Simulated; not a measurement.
Harmonic frequencies (cm⁻¹) at PBE0-D4/def2-TZVP from the program: 272, 320, 423, 554, 748, 841, 860, 958, 1400, 1513, 3131, 3212.

(1) Which molecule is it?
A. `FB1C[Te]1`
B. `C=C(O)O`
C. `F[C]1=[CH][GeH2]1`
D. `[ZnH][O][SiH2]Br`

Results:

(1) A.

Wall-clock times of runs on species here: PBE0-D4/def2-TZVP vibrational analysis (4 runs), 39 s to 2.1 min each. They ran on 2 to 4 threads of Arm Neoverse V1 or Intel Xeon Platinum 8488C (where recorded). Some shared hosts; development build.
